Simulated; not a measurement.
Values are calculated unless marked as measured or tabulated.
Question: Coherent X-ray form factor from a spherical all-electron density. Level of theory: non-relativistic Kohn-Sham, PBE, spin-polarised, spherical densities, point nucleus (a radial shooting solver on a logarithmic mesh with Libxc functionals).

sin(theta)/lambda (1/angstrom),f0 (electrons)
0.05,74.570
0.1,73.313
0.15,71.327
0.2,68.757
0.25,65.775
0.3,62.555
0.4,56.006
0.5,49.992
0.6,44.854
0.8,36.889
1,30.761
1.25,24.592
1.5,20.017
2,14.935

The species is in the configuration that NIST lists as its ground one. Which atom or ion scatters so?

Answer: The polonium ion Po9+, [Xe] 4f14 5d7. Extrapolating in s^2 from the first two rows gives f0(0) = 75.0, near the electron count 75; among species with that count, the fall with angle is slower the higher Z, and the table is that of Z = 84.

Run time: the run behind this needed 0.2 s (wall time) on one thread (processor not recorded).
